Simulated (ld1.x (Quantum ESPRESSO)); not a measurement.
**Mn: TM pseudisation with PBEsol, scalar-relativistic reference atom.**

Input for ld1.x (Quantum ESPRESSO) 7.5:

```
&input
   title='Mn', zed=25., rel=1, dft='PBESOL', iswitch=3,
   config='[Ar] 3d6 4s1 4p0',
   nld=3, rlderiv=1.50, eminld=-8.0, emaxld=5.0, deld=0.04
 /
 &inputp
   pseudotype=2, tm=.true., lloc=0,
   nlcc=.false.,
   file_pseudopw='Mn.UPF', file_wfcaegen='ae.wfc', file_wfcncgen='nc.wfc', file_beta='beta', file_chi='chi'
 /
3
3P  2  1   6.00   0.00  1.30  1.30  0.0
3D  3  2   6.00   0.00  1.35  1.35  0.0
3S  1  0   2.00   0.00  1.35  1.35  0.0
 &test
   configts(1)='3s2 3p6 3d6 4s1 4p0'
 /
```

Command:

```bash
ld1.x < Mn.in > Mn.out
```

Resulting log (shortened: banner, matrices, multipoles, cross overlaps and the repeated all-electron block are left out):

```
Program LD1 v.7.5
     --------------------------- All-electron run ----------------------------

     Mn
     scalar relativistic calculation

     atomic number is 25.00
     dft =PBESOL   lsd =0 sic =0 latt =0  beta=0.20 tr2=1.0E-14
     Exchange-correlation= PBESOL
                           (   1   4  10   8   0   0   0)
     mesh =1187 r(mesh) = 100.09544 a.u. xmin = -7.00 dx = 0.01250
     1 Ry =  13.60569312 eV, c = 137.03599908

     n l     nl                  e(Ry)          e(Ha)          e(eV)
     1 0     1S 1( 2.00)      -471.7469      -235.8735     -6418.4436
     2 0     2S 1( 2.00)       -54.2664       -27.1332      -738.3321
     2 1     2P 1( 6.00)       -45.9396       -22.9698      -625.0400
     3 0     3S 1( 2.00)        -5.9812        -2.9906       -81.3790
     3 1     3P 1( 6.00)        -3.7013        -1.8506       -50.3587
     3 2     3D 1( 6.00)        -0.2492        -0.1246        -3.3910
     4 0     4S 1( 1.00)        -0.3043        -0.1522        -4.1403
     4 1     4P 1( 0.00)        -0.0652        -0.0326        -0.8870

     final scf error:  3.2E-15 reached in  27 iterations

     Etot =   -2314.357796 Ry,   -1157.178898 Ha,  -31488.441945 eV

     Ekin =    2339.578903 Ry,    1169.789452 Ha,   31831.592595 eV
     Encl =   -5534.258779 Ry,   -2767.129389 Ha,  -75297.426607 eV
     Eh   =     982.219043 Ry,     491.109522 Ha,   13363.770884 eV
     Exc  =    -101.896964 Ry,     -50.948482 Ha,   -1386.378818 eV

     normalization and overlap integrals

     s(1S/1S) =  1.000000  <r> =   0.0609  <r2> =    0.0050  r(max) =   0.0400
     s(2S/2S) =  1.000000  <r> =   0.2797  <r2> =    0.0924  r(max) =   0.2331
     s(2P/2P) =  1.000000  <r> =   0.2472  <r2> =    0.0752  r(max) =   0.1885
     s(3S/3S) =  1.000000  <r> =   0.8565  <r2> =    0.8481  r(max) =   0.7361
     s(3P/3P) =  1.000000  <r> =   0.9130  <r2> =    0.9862  r(max) =   0.7547
     s(3D/3D) =  1.000000  <r> =   1.3806  <r2> =    2.7433  r(max) =   0.7739
     s(4S/4S) =  1.000000  <r> =   3.2934  <r2> =   12.6931  r(max) =   2.6343
     s(4P/4P) =  1.000000  <r> =   5.1547  <r2> =   32.3842  r(max) =   3.7853

     ------------------------ End of All-electron run ------------------------

     --------------------- Generating NC pseudopotential ---------------------

      Generating local pot.: lloc=0, matching radius rcloc =   1.3500

      Wfc   3P  rcut= 1.292  Using Troullier-Martins method

      Wfc   3D  rcut= 1.358  Using Troullier-Martins method

     ------------------- End of pseudopotential generation -------------------

     Computing logarithmic derivative in   1.49167
     Computing logarithmic derivative in   1.49167
     Computing the partial wave expansion
       no projector for channel:   0
     R is outside the sphere for l=    1 j= 0.00
     R is outside the sphere for l=    2 j= 0.00

     ---------------------- Testing the pseudopotential ----------------------

     Mn
     scalar relativistic calculation

     atomic number is 25.00   valence charge is 15.00
     dft =PBESOL   lsd =0 sic =0 latt =0  beta=0.20 tr2=1.0E-14
     mesh =1187 r(mesh) = 100.09544 xmin = -7.00 dx = 0.01250

     n l     nl             e AE (Ry)        e PS (Ry)    De AE-PS (Ry)
     1 0     3S   1( 2.00)       -5.98125       -5.98124       -0.00000
     2 1     3P   1( 6.00)       -3.70130       -3.70131        0.00001
     3 2     3D   1( 6.00)       -0.24924       -0.24924        0.00000
     2 0     4S   1( 1.00)       -0.30431       -0.34680        0.04249  !
     3 1     4P   1( 0.00)       -0.06519       -0.06945        0.00425

     eps = 6.4E-15  iter = 44

     Etot =   -2314.357796 Ry,   -1157.178898 Ha,  -31488.441945 eV
     Etotps =  -208.101338 Ry,    -104.050669 Ha,   -2831.362944 eV

     Ekin =     103.958077 Ry,      51.979038 Ha,    1414.421689 eV
     Encl =    -433.998001 Ry,    -216.999001 Ha,   -5904.843624 eV
     Ehrt =     179.041663 Ry,      89.520832 Ha,    2435.985926 eV
     Ecxc =     -22.481351 Ry,     -11.240675 Ha,    -305.874356 eV
     Epseu=     -34.621726 Ry,     -17.310863 Ha,    -471.052578 eV

     ---------------------- End of pseudopotential test ----------------------
```

Generation and configuration tests took about 4 s on one core of a shared server CPU.
